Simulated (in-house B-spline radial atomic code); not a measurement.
Ionising Es II (Es+) with different functionals

Computed with a B-spline radial code for spherical atoms: scalar-relativistic (spin-free X2C) Hamiltonian, Fermi nucleus of rms radius 5.85048 fm, spin-polarised at highest spin, spherical fractional occupations for the functionals, and exact exchange of hybrids averaged over the configuration. The ionisation energy is the difference of two self-consistent energies, [Rn] 5f11 7s1 → [Rn] 5f11, without Breit or QED terms; ε is the level of the shell that loses the electron (its least bound occupied spin orbital). There is no spin-orbit coupling in this Hamiltonian.

| method | rung | ΔSCF (eV) | -ε(7s) (eV) |
| --- | --- | --- | --- |
| PBE0 | global hybrid | 12.41 | 10.31 |
| B3LYP | global hybrid | 12.67 | 10.32 |
| TPSSh | global hybrid | 12.25 | 9.82 |
| BHandHLYP | global hybrid | ? | ? |
| r2SCAN0 | global hybrid | ? | ? |
| B97-1 | global hybrid | 12.17 | 9.92 |
| HSE06 | range-separated hybrid | 12.45 | 10.02 |
| wB97X | range-separated hybrid | 11.98 | 11.90 |
| CAM-B3LYP | range-separated hybrid | 12.59 | 11.42 |
| LC-wPBE | range-separated hybrid | 12.18 | 12.22 |

(1) What does BHandHLYP give?

(2) What does r2SCAN0 give?

(3) Among the functionals, which spreads more, the ΔSCF values or the orbital energies?

(4) How do they compare with the NIST value?

## Answers

(1) ΔSCF 12.30 eV, and -ε(7s) = 10.82 eV.

(2) ΔSCF 12.26 eV, and -ε(7s) = 10.44 eV.

(3) The orbital energies: ΔSCF values span about 0.69 eV and the orbital energies 2.40 eV.

(4) NIST lists 12.2 eV ± 0.4 (semi-empirical, ground level to ground level). Errors run from -0.22 to +0.47 eV; all lie within about twice that uncertainty, so the table can't rank the methods.

Time and hardware: 10 timed runs behind this took 1.6 to 12 s of wall time each (median 2 s), on one thread (processor not recorded).
